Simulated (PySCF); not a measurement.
**[La(CO)]3+ at several levels of theory**

Computed with PySCF 2.14.0 (density fitting, no spin-orbit coupling) at the geometry relaxed with PBE0:

```xyz
3
[La(CO)]3+ (singlet)
La    0.0000    0.0000   -0.6935
C     0.0000    0.0000    2.0458
O     0.0000    0.0000    3.1576
```

```tsv
level	basis	state	HOMO (eV)	gap (eV)	charge on La1 (e)	population of f-type functions on La1 (core shells left out)	dipole about the centre of mass (D)	largest force component (eV/Å)
PBE0	La def2-SVP with ECP46, C def2-SVP, O def2-SVP	singlet	-27.76	7.31	2.68	0.02	3.34	0.00
PBE	the same	singlet	-26.10	4.73	2.63	0.02	2.80	2.09
PBE0	La def2-TZVP with ECP46, C def2-TZVP, O def2-TZVP	singlet	-27.66	7.22	2.70	0.02	3.26	0.65
```

Charges are Mulliken's, which hang on the basis. The relaxation used the grid (50, 194), these runs (75, 302) or, all-electron (x2c bases, spin-free X2C Hamiltonian), (99, 590).

Question: What does wB97X with La def2-SVP with ECP46, C def2-SVP, O def2-SVP give here?

Answer: state singlet, HOMO (eV) -30.17, gap (eV) 12.14, charge on La1 (e) 2.71, population of f-type functions on La1 (core shells left out) 0.02, dipole about the centre of mass (D) 3.67, largest force component (eV/Å) 0.21. Time: 1.2 s on 2 threads of Arm Neoverse V2, with other jobs on the host, from an already converged density.

In the first row's basis the gap widens with exact exchange: 4.7 eV for PBE (none); 7.3 eV for PBE0 (a fixed share); 12.1 eV for wB97X (rising or full at long range).
